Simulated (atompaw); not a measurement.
## How hard is this thorium (Th) PAW (atompaw) potential?

thorium, PAW, made with atompaw 4.2.0.5 (PBE, scalar-relativistic). Core [Xe] 4f14 5d10, reference 5f0 6s2 6p6 6d2 7s2 7p0. Waves: 6s (bound): rc 1.85 bohr; 7s (bound): rc 2.85 bohr; 6p (bound): rc 2.75 bohr; 7p (bound, empty): rc 2.85 bohr; 6d (bound): rc 2.85 bohr; 6d channel at 2.45 Ry: rc 2.85 bohr; 5f (bound, empty): rc 1.45 bohr; 5f channel at 0.6 Ry: rc 2.85 bohr. Local part: troulliermartins scheme with l = 4 at 0 Ry, radius 2.35 bohr. Core correction: smooth core density matched at 2.20 bohr. Augmentation charge: sinc compensation charge, radius 2.40 bohr; PAW radius 2.85 bohr; waves and projectors: custom rrkj vanderbiltortho.

The pseudo-atom Hamiltonian at the reference potential is diagonalised in spherical Bessel functions j_l(qr) that vanish at 20 bohr, with q² up to the cutoff. All-electron valence levels (Ry): 6s -3.3726, 7s -0.3244, 6p -1.7146, 7p -0.0917, 6d -0.2267, 5f -0.2796.

Task: How do the lowest levels (Ry) of each channel move with the cutoff, and are there ghosts?

Result:

```tsv
cutoff (Ry)	s #1	s #2	s #3	p #1	p #2	d #1	f #1	f #2	Σ f·Δε (mRy)
8	-3.3701	-0.3209	-0.0002	-1.7087	-0.0813	-0.2219	0.0947	0.2021	57.4
10	-3.3725	-0.3237	-0.0006	-1.7135	-0.0854	-0.2256	0.0947	0.2019	10.8
15	-3.3728	-1.8072	-0.3240	-1.7145	-0.0914	-0.2266	0.0947	0.2019	2.3
18	-3.3730	-3.1471	-0.3242	-1.7146	-0.0916	-0.2267	0.0947	0.2018	1.5
25	-3.7786	-3.3725	-0.3244	-1.7146	-0.0917	-0.2267	0.0946	0.2009	0.6
30	-3.8722	-3.3725	-0.3244	-1.7147	-0.0917	-0.2267	0.0934	0.1427	0.4
400	-3.8833	-3.3727	-0.3244	-1.7147	-0.0917	-0.2267	-0.2796	0.0949	0.0
```

Result: ghost state, extra bound levels that the all-electron valence spectrum of the same l lacks: s at -52.8 eV (a true bound ghost makes a file unfit for plane-wave use); 10 mRy is reached at 12 Ry and 1 mRy at 21 Ry.

The cutoffs count occupied waves only; the empty 5f level needs 55 Ry at the loose tolerance.

Run time: the atompaw run behind this needed 17 s of wall time on one thread (processor not recorded).
